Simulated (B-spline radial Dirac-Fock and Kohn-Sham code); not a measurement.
## Diagram lines of Md³⁷⁺

System: mendelevium as Md³⁷⁺ in the configuration [Kr] 4d10 4f14 5s2 5p2.

Method: relaxed Dirac-Fock hole states (ΔSCF) with Breit and QED corrections and a finite nucleus. Computed with a radial B-spline solver. A line energy is the difference of two single-hole energies; the list is a selection of electric-dipole transitions between resolved j subshells. Electron correlation is not included.

```
 line  energy (eV)  wavelength (Å)
 Kβ2'     144200.2        0.085981
Kβ2''     143791.4        0.086225
  Kβ1     140008.8        0.088555
  Kβ3     138555.6        0.089483
  Kα1     124182.2        0.099841
  Kα2     118095.6         0.10499
  Lγ3      27061.1         0.45816
  Lγ2      26652.3         0.46519
  Lγ1      26421.6         0.46925
  Lγ5      25491.8         0.48637
  Lβ3      22869.7         0.54213
  Lβ1      22577.5         0.54915
  Lβ4      21416.5         0.57892
  Lβ7      21087.8         0.58794
  Lβ2      20408.3         0.60752
 Lβ15      20335.0         0.60971
   Lη      20024.6         0.61916
  Lβ6      19405.1         0.63893
  Lα1      16765.4         0.73953
  Lα2      16490.8         0.75184
   Lℓ      13937.9         0.88955
   Mγ       4581.7          2.7061
   Mβ       4331.4          2.8624
  Mα1       4077.2          3.0409
  Mα2       4056.9          3.0561
  Mζ1       3252.6          3.8118
  Mζ2       3118.3          3.9760
```
